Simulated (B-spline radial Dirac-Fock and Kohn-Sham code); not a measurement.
These are calculated numbers from an atomic code on a B-spline grid; the model is Dirac-Fock (average of configuration) total-energy differences with a finite nucleus, the Breit interaction including its frequency dependence, and self-energy and vacuum-polarisation corrections. Correlation energy is missing from these numbers.

Q: An atom or ion in its tabulated ground configuration has these computed binding energies (the last is its least bound level). Which is it?

```csv
level,binding energy (eV)
K,2083.4
L1,334.7
"L2,3",298.0
```

A: Si⁷⁺: Z = 14 with 7 electrons, [He] 2s2 2p3. The hydrogen-like estimate √(E/Ry) = 12.4 for the K level lies 1.6 below Z; the outermost level, at 298.0 eV, fixes the charge.

Q: Identify the element and charge state from the binding energies below (tabulated ground configuration; the least bound level is included).

| level | binding energy (eV) |
| --- | --- |
| 1s | 73554.1 |
| 2p1/2 | 13836.7 |
| 3p1/2 | 4490.6 |
| 3d3/2 | 3759.3 |
| 3d5/2 | 3689.9 |
| 4s | 2181.1 |
| 4p | 2001.5 |

A: Re⁴⁰⁺: Z = 75 with 35 electrons, [Ar] 3d10 4s2 4p5. The hydrogen-like estimate √(E/Ry) = 73.5 for the K level lies 1.5 below Z (screening lowers it, relativity raises it); the outermost level, at 2001.5 eV, fixes the charge.

Q: Identify the element and charge state from the binding energies below (tabulated ground configuration; the least bound level is included).

```
level  binding energy (eV)
2p1/2              21099.8
   3s               6569.5
3p1/2               6218.4
3d5/2               4713.8
4d3/2               1965.2
4d5/2               1921.5
   4f               1605.3
```

A: Th³⁷⁺: Z = 90 with 53 electrons, [Kr] 4d10 4f7.

Q: Identify the element and charge state from the binding energies below (tabulated ground configuration; the least bound level is included).

| level | binding energy (eV) |
| --- | --- |
| 1s | 37788.5 |
| 3p1/2 | 1475.7 |
| 3d3/2 | 1132.3 |
| 3d5/2 | 1116.8 |
| 4p1/2 | 503.4 |
| 4p3/2 | 485.9 |
| 4d | 388.4 |

A: Ba¹⁵⁺: Z = 56 with 41 electrons, [Kr] 4d5. The hydrogen-like estimate √(E/Ry) = 52.7 for the K level lies 3.3 below Z (screening lowers it, relativity raises it); the outermost level, at 388.4 eV, fixes the charge.
